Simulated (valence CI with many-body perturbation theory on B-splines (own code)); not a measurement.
E1 transitions of Og105+

Level of theory: configuration interaction combined with many-body perturbation theory (CI+MBPT): three valence electrons over a frozen Dirac-Fock core [Ne], radial functions for each j: 11 s, 11 p, 10 d, 8 f, 5 g, 2 h, with the one-electron correlation potential Σ1 (screened to all orders), the two-electron term Σ2, the three-electron term Σ3, Breit, model QED; selected single and double excitations, second order for the rest, scaled by the run's own slope (own B-spline code, finite nucleus).

No measured spectrum was set against this ion. As an estimate, large intervals hold to a few tenths of a per cent, small ones and those within an open d or f shell to about a per cent. The start configuration was taken from a lighter ion of the sequence.

Lines 51 to 100 of 545 in falling wavelength, among levels below 15080 eV, chosen from the strongest by gf and those to the six lowest levels. Wavelengths and rates use the calculated energies. Electric multipoles are in the length gauge, E1 and E2 with the static RPA response of the core. Weak lines are less certain than strong ones. Lines between different terms over intervals too small for the method are left out, as are lines whose strength nearly cancels. The highest levels of a list are the least certain.

Levels are named by their leading jj configuration (3d3/2^4 stands for four electrons in 3d with j = 3/2), which in mixed levels can hold well under half, so a name can repeat and another be missing. Letters in brackets count levels of one name in rising energy.

| λ vac (Å) | Upper | Lower | A (s⁻¹) | log gf | Branch % |
| --- | --- | --- | --- | --- | --- |
| 11.62 | (3p1/2 3d5/2^2) J=7/2 | (3p1/2 3p3/2 3d5/2) J=5/2 [b] | 5.55e+12 | -0.05 | 58.5 |
| 11.61 | (3s 3d3/2 3d5/2) J=5/2 [b] | (3s 3p3/2 3d3/2) J=5/2 [b] | 1.38e+12 | -0.78 | 0.3 |
| 11.61 | (3s 3d3/2 3d5/2) J=7/2 [b] | (3s 3p3/2 3d3/2) J=5/2 [b] | 3.89e+12 | -0.20 | 1.1 |
| 11.60 | (3p1/2 3d3/2 3d5/2) J=7/2 [a] | (3p1/2 3p3/2 3d3/2) J=7/2 | 9.13e+11 | -0.83 | 15.7 |
| 11.60 | (3p1/2 3d5/2^2) J=5/2 | (3p1/2 3p3/2 3d5/2) J=3/2 [b] | 1.82e+12 | -0.66 | 18.4 |
| 11.59 | (3s 3d5/2^2) J=3/2 | (3s 3p3/2 3d5/2) J=3/2 [b] | 2.27e+12 | -0.74 | 16.5 |
| 11.57 | (3p1/2 3d5/2^2) J=3/2 | (3p1/2 3p3/2 3d5/2) J=1/2 | 1.69e+12 | -0.87 | 16.3 |
| 11.55 | (3p3/2 3d3/2 3d5/2) J=7/2 [b] | (3p3/2^2 3d3/2) J=7/2 | 2.37e+12 | -0.42 | 0.5 |
| 11.52 | (3s 3p1/2 3d5/2) J=3/2 | (3s 3p1/2 3p3/2) J=1/2 | 3.41e+12 | -0.57 | 40.6 |
| 11.52 | (3d3/2^2 3d5/2) J=5/2 [a] | (3p3/2 3d3/2^2) J=5/2 | 1.54e+12 | -0.74 | 0.3 |
| 11.52 | (3p1/2 3p3/2 3d5/2) J=3/2 [a] | (3p1/2 3p3/2^2) J=3/2 | 2.42e+12 | -0.72 | 1.3 |
| 11.51 | (3s 3p1/2 3d5/2) J=5/2 [a] | (3s 3p1/2 3p3/2) J=5/2 | 1.29e+11 | -1.81 | 2.8 |
| 11.51 | (3p3/2 3d3/2 3d5/2) J=5/2 [a] | (3p3/2^2 3d3/2) J=3/2 [a] | 1.88e+12 | -0.65 | 0.4 |
| 11.47 | (3s 3d3/2 3d5/2) J=1/2 | (3s 3p3/2 3d3/2) J=1/2 [b] | 3.73e+12 | -0.83 | 0.8 |
| 11.46 | (3s 3d3/2 3d5/2) J=5/2 [b] | (3s 3p3/2 3d3/2) J=3/2 [b] | 2.37e+12 | -0.55 | 0.6 |
| 11.45 | (3p3/2 3d3/2 3d5/2) J=3/2 [c] | (3p3/2^2 3d3/2) J=3/2 [b] | 3.33e+12 | -0.58 | 0.7 |
| 11.45 | (3p1/2 3d5/2^2) J=9/2 | (3p1/2 3p3/2 3d5/2) J=7/2 [b] | 4.28e+12 | -0.08 | 49.1 |
| 11.45 | (3s 3d5/2^2) J=9/2 | (3s 3p3/2 3d5/2) J=7/2 [a] | 5.34e+12 | 0.02 | 55.1 |
| 11.40 | (3p1/2 3d3/2 3d5/2) J=5/2 [a] | (3p1/2 3p3/2 3d3/2) J=3/2 [a] | 2.38e+12 | -0.56 | 17.3 |
| 11.40 | (3d3/2^2 3d5/2) J=5/2 [a] | (3p3/2 3d3/2^2) J=3/2 [a] | 2.56e+12 | -0.52 | 0.6 |
| 11.40 | (3d3/2^2 3d5/2) J=9/2 | (3p3/2 3d3/2^2) J=7/2 | 4.38e+12 | -0.07 | 1.0 |
| 11.38 | (3s 3p3/2 3d5/2) J=1/2 | (3s 3p3/2^2) J=1/2 | 3.57e+12 | -0.86 | 5.6 |
| 11.37 | (3p3/2 3d3/2 3d5/2) J=5/2 [d] | (3p3/2^2 3d3/2) J=3/2 [b] | 4.57e+12 | -0.27 | 0.9 |
| 11.36 | (3s 3d5/2^2) J=7/2 | (3s 3p3/2 3d5/2) J=7/2 [b] | 2.42e+12 | -0.43 | 18.7 |
| 11.35 | (3d3/2^2 3d5/2) J=7/2 | (3p3/2 3d3/2^2) J=5/2 | 3.43e+12 | -0.28 | 0.8 |
| 11.35 | (3p1/2 3d3/2 3d5/2) J=9/2 | (3p1/2 3p3/2 3d3/2) J=7/2 | 4.10e+12 | -0.10 | 86.4 |
| 11.35 | (3p1/2 3p3/2 3d5/2) J=1/2 | (3p1/2 3p3/2^2) J=1/2 | 4.20e+12 | -0.79 | 4.6 |
| 11.34 | (3d3/2^2 3d5/2) J=7/2 | (3p3/2 3d3/2^2) J=7/2 | 1.05e+12 | -0.79 | 0.2 |
| 11.33 | (3p1/2 3p3/2 3d5/2) J=5/2 [a] | (3p1/2 3p3/2^2) J=5/2 | 2.52e+12 | -0.54 | 1.8 |
| 11.33 | (3s 3p3/2 3d5/2) J=5/2 [a] | (3s 3p3/2^2) J=5/2 | 3.37e+12 | -0.41 | 6.1 |
| 11.32 | (3s 3p1/2 3d5/2) J=5/2 [b] | (3s 3p1/2 3p3/2) J=3/2 [b] | 3.05e+12 | -0.45 | 63.6 |
| 11.32 | (3p3/2^2 3d5/2) J=3/2 | (3p3/2^3) J=3/2 | 6.13e+12 | -0.33 | 1.1 |
| 11.32 | (3p3/2 3d3/2 3d5/2) J=7/2 [c] | (3p3/2^2 3d3/2) J=5/2 | 6.37e+12 | -0.01 | 1.3 |
| 11.32 | (3d3/2^2 3d5/2) J=5/2 [b] | (3p3/2 3d3/2^2) J=3/2 [b] | 4.31e+12 | -0.30 | 0.9 |
| 11.32 | (3d3/2^2 3d5/2) J=1/2 | (3p3/2 3d3/2^2) J=1/2 | 3.62e+12 | -0.86 | 0.8 |
| 11.31 | (3p3/2 3d3/2 3d5/2) J=5/2 [c] | (3p3/2^2 3d3/2) J=5/2 | 3.15e+12 | -0.44 | 0.6 |
| 11.30 | (3s 3d3/2 3d5/2) J=7/2 [a] | (3s 3p3/2 3d3/2) J=5/2 [a] | 4.61e+12 | -0.15 | 1.4 |
| 11.30 | (3p1/2 3d3/2 3d5/2) J=7/2 [a] | (3p1/2 3p3/2 3d3/2) J=5/2 [a] | 3.04e+12 | -0.33 | 52.4 |
| 11.29 | (3p3/2 3d3/2 3d5/2) J=1/2 [b] | (3p3/2^2 3d3/2) J=3/2 [b] | 4.94e+12 | -0.72 | 1.0 |
| 11.29 | (3s 3d3/2 3d5/2) J=3/2 [b] | (3s 3p3/2 3d3/2) J=3/2 [b] | 2.27e+12 | -0.76 | 0.5 |
| 11.28 | (3s 3p1/2 3d5/2) J=3/2 | (3s 3p1/2 3p3/2) J=3/2 [b] | 8.59e+11 | -1.18 | 10.2 |
| 11.28 | (3p1/2 3d3/2 3d5/2) J=5/2 [b] | (3p1/2 3p3/2 3d3/2) J=3/2 [b] | 2.61e+12 | -0.52 | 0.9 |
| 11.28 | (3d3/2^2 3d5/2) J=3/2 | (3p3/2 3d3/2^2) J=3/2 [a] | 2.46e+12 | -0.73 | 0.5 |
| 11.27 | (3p1/2 3d3/2 3d5/2) J=3/2 [a] | (3p1/2 3p3/2 3d3/2) J=3/2 [a] | 2.57e+12 | -0.71 | 29.2 |
| 11.27 | (3p1/2^2 3d5/2) J=5/2 | (3p1/2^2 3p3/2) J=3/2 | 2.65e+12 | -0.52 | 55.9 |
| 11.27 | (3s 3p3/2 3d5/2) J=5/2 [b] | (3s 3p3/2^2) J=3/2 | 7.27e+12 | -0.08 | 2.2 |
| 11.26 | (3p1/2 3d3/2 3d5/2) J=1/2 | (3p1/2 3p3/2 3d3/2) J=1/2 [a] | 3.78e+12 | -0.84 | 68.6 |
| 11.26 | (3p1/2 3p3/2 3d5/2) J=3/2 [b] | (3p1/2 3p3/2^2) J=1/2 | 3.36e+12 | -0.59 | 1.7 |
| 11.26 | (3s 3d5/2^2) J=5/2 | (3s 3p3/2 3d5/2) J=3/2 [a] | 1.37e+12 | -0.81 | 12.4 |
| 11.25 | (3s 3d5/2^2) J=1/2 | (3s 3p3/2 3d5/2) J=3/2 [b] | 5.64e+12 | -0.67 | 42.4 |

Time and hardware: a run of the calculation behind this took 80 s of wall time on one thread of Arm Neoverse V1. The host was shared with other jobs, which can slow a run.
